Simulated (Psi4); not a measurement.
Someone meant to run MP2/def2-SVP (Psi4 1.11) on F2S, triplet, at a GFN2-xTB geometry (a higher spin typed on purpose: for a closed-shell molecule this is an excited state).

Psi4 was given this input:
```
memory 2 MB

molecule mol {
0 3
F    -1.062826   -0.593731   -0.000945
S    -0.092381    0.707710   -0.008778
F     1.227059   -0.664420    0.016551
}

set {
  basis def2-svp
  reference uhf
}

energy('mp2')
print_variables()
```

The log (banner, timings and long lists left out):

```
Traceback (most recent call last):
  File "psi4", line 357, in <module>
  File "site-packages/psi4/driver/inputparser.py", line 702, in process_input
  File "__init__.py", line 208, in sub
  File "site-packages/psi4/driver/inputparser.py", line 258, in process_memory_command
  File "site-packages/psi4/driver/p4util/util.py", line 215, in set_memory
psi4.driver.p4util.exceptions.ValidationError: set_memory(): Requested 1.91 MiB (2.0 MB); minimum 250 MiB (263 MB). Please, sir, I want some more.
```

Task: What went wrong, and how is it mended?

Result: The memory is far too small. The program stops before any SCF cycle: `psi4.driver.p4util.exceptions.ValidationError: set_memory(): Requested 1.91 MiB (2.0 MB); minimum 250 MiB (263 MB). Please, sir, I want some more.`. Mend: memory 2 GB.
```diff
-memory 2 MB
+memory 2 GB
```
The mended run converges to -596.45396 Eh.
